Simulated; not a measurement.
The curium ion Cm4+, configuration [Rn] 5f6. Calculated with a radial shooting solver on a logarithmic mesh with Libxc functionals: scalar-relativistic Kohn-Sham, LDA (Slater exchange, Perdew-Wang correlation), spin-polarised, spherical densities, point nucleus; open shells are filled with parallel spins first (spin-orbit coupling, left out, can overturn this in heavy ions).

Normalised radial functions P(r) = r R(r), r in bohr:

r         5d down
0.001082   0.0000
0.001455   0.0001
0.001941   0.0002
0.002589   0.0004
0.00348    0.0009
0.004642   0.0019
0.006241   0.0041
0.008324   0.0085
0.01119    0.0179
0.01493    0.0359
0.02007    0.0709
0.02677    0.1307
0.0357     0.2251
0.048      0.3560
0.06402    0.4825
0.08607    0.5225
0.1148     0.3538
0.1543    -0.0824
0.2058    -0.5769
0.2768    -0.7226
0.3691    -0.2195
0.4923     0.6649
0.6619     1.2704
0.8828     1.1747
1.187      0.6662
1.583      0.2450
2.128      0.0522
2.839      0.0062
3.817      0.0003
5.09       0.0000

5d down: eigenvalue -159.73 eV, 2 radial nodes at r = 0.147, 0.398 bohr, <r> = 0.801 bohr, 90 % of the charge inside 1.16 bohr.

Cost: the calculation behind this took 0.45 s (wall time) on one thread (processor not recorded).
